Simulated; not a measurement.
trans-Pt(CN)2(AsH3)2 (C2H6As2N2Pt) was relaxed with r2SCAN-D4 (def2-SVP) in these states: charge +1 doublet, neutral singlet, neutral triplet. The geometries follow in no particular order.

In the def2 sets Pt takes a core potential; there is no spin–orbit coupling.

A:

```csv
atom,x (Å),y (Å),z (Å)
Pt1,0.003,-0.005,0.007
C2,0.740,-0.986,1.593
N3,1.170,-1.559,2.519
As4,1.630,-1.044,-1.404
H5,2.136,-0.253,-2.577
H6,1.185,-2.304,-2.097
H7,2.912,-1.513,-0.774
C8,-0.733,0.977,-1.579
N9,-1.164,1.550,-2.505
As10,-1.630,1.044,1.405
H11,-2.962,1.370,0.790
H12,-1.248,2.391,1.959
H13,-2.039,0.333,2.664
```

B:

```xyz
13

Pt    0.0041   -0.0023   -0.0058
C     1.0724   -0.6155   -1.5383
N     1.7164   -0.9852   -2.4619
As    0.2698   -2.1932    1.0661
H    -0.8922   -2.6392    1.9010
H     1.4265   -2.2540    2.0189
H     0.5200   -3.3415    0.1363
C    -1.0645    0.6114    1.5279
N    -1.7081    0.9810    2.4517
As   -0.2698    2.1930   -1.0665
H    -0.3628    3.3515   -0.1202
H    -1.5231    2.3083   -1.8822
H     0.8114    2.5855   -2.0271
```

C:

Cartesian coordinates in Å:
```
Pt 0.030 -0.094 -0.140
C 1.404 1.060 0.774
N 2.244 1.715 1.266
As 0.682 -2.164 1.051
H -0.085 -3.458 0.893
H 0.576 -2.017 2.545
H 2.090 -2.710 0.974
C -1.779 0.039 0.736
N -2.853 0.080 1.207
As -0.456 1.493 -1.973
H -1.827 2.114 -1.911
H -0.407 1.196 -3.460
H 0.382 2.746 -1.962
```

Problem. Judge from the bond lengths which geometry belongs to which state (an estimate).

Solution. A is the neutral singlet (Pt1–As4 2.392 Å, Pt1–As10 2.392 Å, Pt1–C2 2.005 Å); B is the charge +1 doublet (Pt1–As4 2.453 Å, Pt1–As10 2.453 Å, Pt1–C2 1.966 Å); C is the neutral triplet (Pt1–As4 2.476 Å, Pt1–As10 2.473 Å, Pt1–C2 2.014 Å).

The name describes the singlet; other states may take another shape.

Run times: 3 timed runs behind this (r2SCAN-D4/def2-SVP relaxation; inputs of 13 atoms) took 20 s to 3.4 min of wall time each, on 4 threads of Arm Neoverse V1. Launch command: `dft run in.yaml --threads 4 --pin off --events-out ev --progress --plain --max-ram 8704MiB`. The hosts were shared, so the times are rough. The program was a development build.
